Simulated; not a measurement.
YMe3 (C₃H₉Y). The state is a singlet with charge 0. Geometry PBE-D4/def2-SVP, basis def2-TZVP.

```xyz
13

Y    -0.8317    0.1642    0.4650
C     0.8394   -0.6829    1.8572
H     1.5240    0.1106    2.2365
H     1.4691   -1.3974    1.2762
H     0.4691   -1.2459    2.7468
C    -1.0574   -1.3782   -1.2719
H    -0.3621   -1.0997   -2.0986
H    -2.0758   -1.4307   -1.7253
H    -0.7853   -2.4133   -0.9610
C     0.0647    2.0920   -0.4985
H    -0.1972    2.1861   -1.5777
H     1.1780    2.0477   -0.4423
H    -0.2346    3.0477   -0.0062
```

| run | HOMO (eV) | LUMO (eV) |
| --- | --- | --- |
| A | -5.34 | -1.98 |
| B | -5.94 | -2.09 |
| C | -6.49 | -1.51 |
| D | -6.14 | -2.09 |
| E | -5.15 | -2.38 |
| F | -6.34 | -1.75 |

In the def2 sets Y takes a core potential; there is no spin–orbit coupling. B3LYP takes the VWN-RPA correlation. HSE06 is defined as in plane-wave codes, on full-range PBE exchange.

Task: The runs used B3LYP, HSE06, PBE, PBE0, r2SCAN, r2SCAN0. Estimate which is which.

Result: A r2SCAN (0 % exact exchange); B HSE06 (range-separated); C r2SCAN0 (25 % exact exchange); D B3LYP (20 % exact exchange); E PBE (0 % exact exchange); F PBE0 (25 % exact exchange). Exact exchange lowers occupied and raises empty levels; among semilocal functionals meta-GGAs tend to open the gap a little, and such runs are hard to tell apart. The gap grows from 2.76 eV (PBE) to 4.98 eV (r2SCAN0).

Timing: 6 timed runs behind this (inputs of 13 atoms) took 1.8 to 6 s of wall time each (median 3.8 s), on 4 threads of Arm Neoverse V1. For example: PBE-D4/def2-TZVP single point, 1.8 s. Launch command: `dft run in.yaml --threads 4 --pin off --events-out ev --progress --plain --max-ram 3916MiB`. The hosts were shared with other jobs. The program was a development build.
